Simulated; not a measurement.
Q: Species: Po LIX. Configuration: [Ne] 3s1.75 3p6 3d8 4s0.25 (fractional occupations, a model configuration). Calculated with a radial shooting solver on a logarithmic mesh with Libxc functionals: Dirac Kohn-Sham, B86b exchange with PBE correlation, spin-unpolarised, spherical densities, finite nucleus; open shells fill j = l - 1/2 first; Fermi nuclear charge, rms radius 5.5628 fm. Some entries of the table are withheld. Estimate them.

orbital,occ.,eigenvalue (eV),<1/r> (bohr^-1)
1s1/2,2,-96771.54,105.2
2s1/2,2,-20413.89,26.22
2p1/2,2,(1),26.16
2p3/2,4,(2),20.60
3s1/2,1.75,-7433.782,9.924
3p1/2,2,-7168.228,(3)
3p3/2,4,-6570.391,(4)
3d3/2,4,-6159.681,8.247
3d5/2,4,-6029.608,7.927
4s1/2,0.25,-3762.010,4.952
4p1/2,0,-3646.341,4.890
4p3/2,0,-3430.792,4.363
5s1/2,0,-2270.436,2.973

A: 
(1) 2p1/2 eigenvalue (eV): -19796.22
(2) 2p3/2 eigenvalue (eV): -17320.44
(3) 3p1/2 <1/r> (bohr^-1): 9.836
(4) 3p3/2 <1/r> (bohr^-1): 8.373

Run time: the run behind this took 0.06 s (wall time) on one thread (processor not recorded).
